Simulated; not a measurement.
Reactions of CH9NOSi2, SMILES `NC([SiH3])[SiH2]O`.

Gas-phase electronic energies from the program, PBE0-D4/def2-TZVP geometries. CCSD(T)/CBS adds triple-zeta CCSD(T) − MP2 to the extrapolated MP2 energy (def2 sets, frozen cores). This one scheme is used for every species. Functionals use def2-TZVPP. For Ge outer-core shells are correlated without core-valence functions, which leaves a few kJ/mol of doubt a bond. Scalar relativity is left out up to krypton. Each species was taken in one conformer, which may not be the lowest.

```
                                                                       reaction  MP2/CBS(def2) (eV)  ωB97M-V (eV)  PBE-D4 (eV)  B2PLYP (eV)
                       `NC([SiH3])[SiH2]O` + CH₃OH → `COC(N)[SiH3]` + `O[SiH3]`                0.67          0.59         0.58         0.53
                                      `NC([SiH3])[SiH2]O` → `C[Si](N)(O)[SiH3]`               -1.69         -1.64        -1.71        -1.69
         `NC([SiH3])[SiH2]O` + `[OH][Ge][F]` → `[F][Ge][O][SiH3]` + `NC[SiH2]O`               -1.11         -1.08        -0.92        -1.16
                          `NC([SiH3])[SiH2]O` + H₂O → `O[SiH2]C(O)[SiH3]` + NH₃                0.28          0.18         0.19         0.16
                                    `NC([SiH3])[SiH2]O` → `NC[SiH3]` + `O[SiH]`                2.10          1.85         1.88         1.79
                    `NC([SiH3])[SiH2]O` + `OCBF` → `OC([SiH3])BF` + `NC[SiH2]O`                0.01         -0.01        -0.03        -0.03
`NC([SiH3])[SiH2]O` + `B[SiH](O)[SiH3]` → `B[SiH]([SiH3])O[SiH3]` + `NC[SiH2]O`               -1.19         -1.17        -1.01        -1.24
              `NC([SiH3])[SiH2]O` + `O[SiH2]F` → `O[SiH2]O[SiH2]F` + `NC[SiH3]`               -1.32         -1.30        -1.14        -1.39
                                        `NC([SiH3])[SiH2]O` → `N[SiH2]OC[SiH3]`               -0.47         -0.51        -0.41        -0.58
                              `NC([SiH3])[SiH2]O` + H–F → `NC(F)[SiH2]O` + SiH₄                0.70          0.43         0.43         0.37
```

(1) Give the CCSD(T)/CBS values in the same order. (An estimate is asked.)

Largest T1 diagnostic: 0.016, for `O[SiH]`.

Answers

(1) The program gave: 0.62, -1.69, -1.10, 0.23, 1.92, 0.00, -1.19, -1.33, -0.49, 0.58 eV.

Wall times of runs on species here (2 to 14 atoms): PBE-D4/def2-TZVPP single point (23 runs), 0.2 to 4.3 s each on 2 to 4 threads, plus one NVIDIA H100 GPU for one of the runs; B97M-V/def2-TZVPP single point (14 runs), 0.45 to 14 s each on 2 to 4 threads; PBE0-D4/def2-TZVP relaxation (23 runs), 0.76 s to 1.9 min each on 2 to 4 threads, plus one NVIDIA H100 GPU for one of the runs; CCSD(T)/def2-TZVPP single point (23 runs), 0.25 s to 18 min each on 2 to 4 threads, plus one NVIDIA H100 GPU for 2 of the runs. They ran on various AMD EPYC, Arm Neoverse and Intel Xeon processors (where recorded). Some hosts and some GPUs were shared with other jobs. The program was a development build.
